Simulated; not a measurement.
Problem. Coulomb parameter of the 5f shell of the neptunium ion Np2+ in the model configuration [Rn] 5f4 6d1, as a second difference U = [E(n + 0.5) + E(n - 0.5) - 2 E(n)] / (0.5)^2 with all orbitals relaxed. "Bare": the charge of the atom changes with n. "Screened": the 6d shell takes up the change at fixed total charge, which measures U(5f,5f) + U(6d,6d) - 2 U(5f,6d). All-electron calculation, scalar-relativistic Kohn-Sham, LDA (Slater exchange, Perdew-Wang correlation), spin-unpolarised, spherical densities, finite nucleus; Fermi nuclear charge, rms radius 5.7436 fm. Program: a radial shooting solver on a logarithmic mesh with Libxc functionals. Estimate both.

Solution. U(bare) = 12.360 eV, U(screened by 6d) = 2.130 eV, against the Slater integral F0(5f,5f) = 18.076 eV with frozen orbitals.

Time and hardware: 5 timed runs behind this took 0.17 to 0.2 s of wall time each (median 0.18 s), on one thread (processor not recorded).
